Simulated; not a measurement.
Reaction (silylene formation by 1,1-elimination): `F[SiH2]C=S` → `C=S` + `F[SiH]`

Isolated molecules relaxed with PBE0-D4/def2-TZVP; ΔE leaves out vibrations. CBS: MP2 limit from def2 TZ/QZ plus the TZ coupled-cluster correction, frozen cores. This one scheme is used for every species. Functionals use def2-TZVPP. B3LYP here is the variant with VWN-RPA as its local correlation; programs differ in this. HSE06 is defined as in plane-wave codes. Each species was taken in one conformer, which may not be the lowest.

| level | ΔE (kJ/mol) | difference from CCSD(T)/CBS |
| --- | --- | --- |
| LDA (SPW92) | 229.9 | 23.5 |
| BLYP-D4 | 186.4 | -20.0 |
| r2SCAN-D4 | 224.9 | 18.5 |
| PBE0-D4 | 214.8 | 8.4 |
| B3LYP-D4 | 198.3 | -8.1 |
| r2SCANh-D4 | 225.9 | 19.5 |
| r2SCAN0-D4 | 227.5 | 21.1 |
| HSE06-D4 | 214.7 | 8.3 |
| BHLYP-D4 | 211.0 | 4.6 |
| CAM-B3LYP-D4 | 204.4 | -2.0 |
| ωB97X-V | 211.9 | 5.5 |
| ωB97M-V | 196.9 | -9.5 |
| B2PLYP | 199.0 | -7.4 |
| PBE-QIDH | 222.3 | 15.9 |
| PBE | 196.2 | -10.2 |
| revPBE | 181.2 | -25.2 |
| BLYP | 170.3 | -36.1 |
| r2SCAN | 223.0 | 16.6 |
| PBE0 | 208.2 | 1.8 |
| B3LYP | 185.8 | -20.6 |
| r2SCANh | 223.9 | 17.5 |
| r2SCAN0 | 225.3 | 18.9 |
| HSE06 | 208.5 | 2.1 |
| BHLYP | 200.4 | -6.0 |
| CAM-B3LYP | 197.6 | -8.8 |
| LC-ωPBE | 217.0 | 10.6 |
| HF/def2-SVP | 189.7 | -16.7 |
| MP2/def2-SVP | 210.3 | 3.9 |
| CCSD(T)/def2-SVP | 189.0 | -17.4 |
| HF/def2-TZVPP | 191.5 | -14.9 |
| MP2/def2-TZVPP | 219.5 | 13.1 |
| SCS-MP2/def2-TZVPP | 208.1 | 1.7 |
| CCSD/def2-TZVPP | 196.6 | -9.8 |
| CCSD(T)/def2-TZVPP | 200.1 | -6.3 |
| HF/def2-QZVPP | 191.2 | -15.2 |
| MP2/def2-QZVPP | 223.0 | 16.6 |
| SCS-MP2/def2-QZVPP | 212.0 | 5.6 |
| HF/CBS(def2) | 191.1 | -15.3 |
| MP2/CBS(def2) | 225.8 | 19.4 |
| CCSD/CBS(def2) | 202.9 | -3.5 |
| CCSD(T)/CBS | 206.4 | 0 |

Problem. What do rigid-rotor, harmonic-oscillator terms from PBE0-D4/def2-TZVP frequencies (298.15 K, 1 bar) make of the CCSD(T)/CBS value? (Estimate.)

Solution. Computed: ΔZPE = -7.9 kJ/mol, ΔH = +202.2 kJ/mol, ΔS = 151 J/(mol·K), ΔG = +157.2 kJ/mol.

Largest T1 diagnostic among the species: 0.016.

Leaving LDA and LC-ωPBE aside and taking each functional with its dispersion term where it has one, the values spread over 41.2 kJ/mol, from BLYP-D4 to r2SCAN0-D4. LDA lies +33.7 kJ/mol from PBE without D4. From BLYP to BHLYP (50 % exact exchange), in def2-TZVPP and without D4, ΔE moves by +30.1 kJ/mol. In def2-TZVPP, CCSD(T) changes the Hartree–Fock value by +8.7 kJ/mol (the triples alone add +3.5 kJ/mol) and MP2 changes it by +28.0 kJ/mol.

CCSD(T)/CBS has its own doubt, a few kJ/mol and more with outer-core shells, so smaller differences from it don't rank the levels.

Wall times of runs on species here (3 to 7 atoms): CCSD(T)/def2-SVP single point (3 runs), 0.2 to 2 s each; PBE0-D4/def2-TZVPP single point (3 runs), 0.4 to 2.7 s each; r2SCAN0-D4/def2-TZVPP single point (3 runs), 1.3 to 5 s each; CCSD(T)/def2-TZVPP single point (3 runs), 0.75 to 47 s each; PBE0-D4/def2-TZVP relaxation (3 runs), 3 to 24 s each; MP2/def2-QZVPP single point, 17 s. They ran on 2 threads of Arm Neoverse V1 (where recorded). Some hosts were shared, and the program was a development build.
